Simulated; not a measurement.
The numbers below are computed, except where a source is named.
Task: These are the eigenvalues of the occupied orbitals of an atom or ion with whole-number occupations (hartree). Code: a radial shooting solver on a logarithmic mesh with Libxc functionals. Model: non-relativistic Kohn-Sham, TPSS, spin-polarised, spherical densities, point nucleus; meta-GGA in the generalised Kohn-Sham scheme.

1s down: -4199.765
1s up: -4199.765
2s up: -799.5068
2s down: -799.4946
2p up: -777.1362
2p down: -777.1286
3s up: -260.5317
3s down: -260.1910
3p up: -249.7107
3p down: -249.4023
3d up: -229.6733
3d down: -229.4498
4s up: -115.3893
4s down: -115.0897
4p up: -110.3019
4p down: -109.9890
4d up: -101.0424
4d down: -100.6911
4f up: -89.00065

Which element is it, and in what charge state? The configuration may be excited. Open shells, if any, are filled with parallel spins first.

Result: Z = 97, berkelium, charge +47: Bk47+ in [Kr] 4d10 4f4. The list shows which subshells hold electrons but not how many an open one holds; the 1s level, -4199.8 hartree, gives Z - s = 91.6 by -(Z - s)^2/2, which with screening narrows Z to a few neighbours, and the depths of the outer levels then fix element, charge and occupations together.

The calculation behind this needed 0.19 s on one thread (processor not recorded).
